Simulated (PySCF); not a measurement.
Compound: C6H6F5 (charge +1).
Numbering: `[CH3:1][CH+:2]/[CH:3]=[CH:4]\[C:5]([F:6])([F:7])[C:8]([F:9])([F:10])[F:11]` (hydrogens: H12, H13, H14 on C1; H15 on C2; H16 on C3; H17 on C4)

The geometry is computed with GFN2-xTB (gas phase).

(1) What internal coordinates does the optimisation give?

## Answers

(1) 
```csv
bond,length (Å),order
C1–C2,1.425,single
C2–C3,1.408,single
C3=C4,1.361,double
C4–C5,1.493,single
C5–F6,1.336,single
C5–F7,1.350,single
C5–C8,1.593,single
C8–F9,1.321,single
C8–F10,1.309,single
C8–F11,1.340,single
C1–H12,1.088,single
"C1–H13, C1–H14",1.103,single
C2–H15,1.086,single
C3–H16,1.085,single
C4–H17,1.087,single
```

Bonds in one row agree within 0.01 Å and their mean is given. Orders are formal, as drawn. A selection of angles:
```csv
angle,degrees
C1–C2–C3,123.2
C2–C3–C4,126.0
C3–C4–C5,127.1
C4–C5–F6,111.8
C4–C5–F7,114.0
C4–C5–C8,108.4
F6–C5–F7,107.6
F6–C5–C8,108.3
F7–C5–C8,106.4
C5–C8–F9,110.4
C5–C8–F10,111.2
C5–C8–F11,107.7
F9–C8–F10,110.3
F9–C8–F11,108.1
```

Dihedral angles: C1–C2–C3–C4 177° (antiperiplanar); C2–C3–C4–C5 -4° (synperiplanar); C3–C4–C5–F6 158° (antiperiplanar); C4–C5–C8–F9 -56° (synclinal). The mirror-image conformer, all signs reversed, is as good.

The 5 C–F bonds span 1.309 Å (C8–F10, drawn single) to 1.350 Å (C5–F7, drawn single), a spread of 0.041 Å. C2 (carbon bonded to 2 C and H) is planar (angles 123.2°, 119.5° and 117.3°, sum 360.0°, 0.00 Å off the plane of its three neighbours). C4 (carbon bonded to 2 C and H) is planar (angles 127.1°, 120.0° and 112.7°, sum 359.9°, 0.03 Å off the plane of its three neighbours). C3 (carbon bonded to 2 C and H) is planar (angles 126.0°, 117.2° and 116.8°, sum 360.0°, 0.00 Å off the plane of its three neighbours). Of the pairs four or more bonds apart, F7···H15 is among the closest relative to their van der Waals radii: 2.24 Å, 84 % of the sum of Bondi's values. The C–C distances run from 1.361 Å (C3=C4, drawn double in one of several resonance forms) to 1.593 Å (C5–C8, drawn single), a spread of 0.232 Å.

Point group: C1 (no symmetry element, even within 0.4 Å). Whether it is a minimum is left open (no frequencies).

The PBE0/pcSseg-1 NMR shielding run behind this (17 atoms in its input) needed 42 s of wall time on one thread (processor not recorded).
